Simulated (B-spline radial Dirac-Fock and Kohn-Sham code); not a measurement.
# Scattering functions of Mn

System: the free manganese atom, 1s2 2s2 2p6 3s2 3p6 3d6 4s1 (an excited configuration).

These are calculated numbers from a B-spline atomic structure program; the model is Dirac-Fock densities. f₀ is the Fourier transform of the spherical electron density, S the Waller-Hartree incoherent function, and s = sin θ/λ.

| s (Å⁻¹) | f₀ | S |
| --- | --- | --- |
| 0 | 25.000 | 0.000 |
| 0.07 | 23.815 | 1.591 |
| 0.08 | 23.509 | 1.931 |
| 0.1 | 22.848 | 2.601 |
| 0.12 | 22.151 | 3.250 |
| 0.15 | 21.077 | 4.190 |
| 0.18 | 19.999 | 5.102 |
| 0.22 | 18.579 | 6.271 |
| 0.27 | 16.866 | 7.630 |
| 0.33 | 14.958 | 9.109 |
| 0.41 | 12.754 | 10.857 |
| 0.5 | 10.793 | 12.559 |
| 0.61 | 9.082 | 14.278 |
| 0.74 | 7.785 | 15.840 |
| 0.91 | 6.760 | 17.311 |
| 1.11 | 5.925 | 18.574 |
| 1.35 | 5.028 | 19.764 |
| 1.65 | 3.970 | 20.932 |
| 2.01 | 2.934 | 21.937 |
| 2.46 | 2.089 | 22.740 |
| 3 | 1.563 | 23.321 |
| 3.66 | 1.265 | 23.778 |
| 4.47 | 1.064 | 24.171 |

f₀ starts at the number of electrons, 25, and has fallen to half at s ≈ 0.42 Å⁻¹. The sum of ⟨r²⟩ over the electrons is 37.68 bohr². It fixes the forward electron scattering factor, f_e(0) = (a₀/3)Σ⟨r²⟩ = 6.646 Å.
